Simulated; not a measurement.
Reactions of `C=[N][Ga]([OH])[Cl]`.

Computed with an electronic-structure code on PBE0-D4/def2-TZVP structures; ΔE is electronic, products minus reactants. CCSD(T)/CBS is the MP2 limit (def2-TZVPP, def2-QZVPP) plus CCSD(T) − MP2 in def2-TZVPP, frozen cores. This one scheme is used for every species, atoms too. For atomizations the MP2-based limit and the directly extrapolated one differ by several kJ/mol either way, and by 10 to 25 for some Ge, Se and Sn compounds, so smaller differences from it don't rank the levels. DFT in def2-TZVPP. Open shells (•) are unrestricted, without spin–orbit coupling. Spin–orbit coupling would lower the free atoms: a little for C, Cl, O; clearly for Ga. For Br, Ga outer-core shells are correlated without core-valence functions, so the limit isn't a true one: a few kJ/mol of doubt a bond, and 10 to 20 or more in all where bonds break to atoms. Scalar relativity is left out up to krypton. One conformer a species, not always the lowest.

```tsv
reaction	MP2/CBS(def2) (kcal/mol)	r2SCAN-D4 (kcal/mol)	HF/CBS(def2) (kcal/mol)	PBE0-D4 (kcal/mol)
`C=[N][Ga]([OH])[Cl]` + H₂S → `[OH][Ga]([SH])[Cl]` + `C=N`	-18.9	-19.4	-18.4	-19.9
`C=[N][Ga]([OH])[Cl]` + CH₃OH → `C[O][Ga]([OH])[Cl]` + `C=N`	-9.1	-9.4	-9.7	-8.4
`C=[N][Ga]([OH])[Cl]` + H–F → `[OH][Ga]([F])[Cl]` + `C=N`	-12.6	-16.1	-19.4	-14.4
`C=[N][Ga]([OH])[Cl]` + silanol → `[OH][Ga]([Cl])[O][SiH3]` + `C=N`	-13.0	-12.9	-15.8	-12.4
`C=[N][Ga]([OH])[Cl]` → C• + Cl• + Ga• + 3 H• + N• + O•	708.4	685.0	459.7	682.0
`C=[N][Ga]([OH])[Cl]` + HBr → `[OH][Ga]([Cl])[Br]` + `C=N`	-26.2	-26.6	-29.0	-27.0
`C=[N][Ga]([OH])[Cl]` + HCl → `C=[N][Ga]([Cl])[Cl]` + H₂O	-14.7	-14.2	-15.3	-15.4
`C=[N][Ga]([OH])[Cl]` + `C#CO` → `C#C[O][Ga]([OH])[Cl]` + `C=N`	-11.8	-12.4	-14.1	-11.6
```

Task: Give the CCSD(T)/CBS values in the same order. (An estimate is asked.)

Result: the program gave: -18.8, -9.4, -13.7, -13.5, 685.7, -26.1, -14.2, -12.0 kcal/mol.

Largest T1 diagnostic: 0.014, for `C#C[O][Ga]([OH])[Cl]`.

Wall times of runs on species here (2 to 9 atoms): PBE0-D4/def2-TZVPP single point (17 runs), 0.15 to 6.5 s each; PBE0-D4/def2-TZVP vibrational analysis (14 runs), 0.8 s to 3.1 min each. They ran on 2 to 4 threads of various AMD EPYC, Arm Neoverse and Intel Xeon processors (where recorded). Some hosts were shared, so the times are rough. The program was a development build.
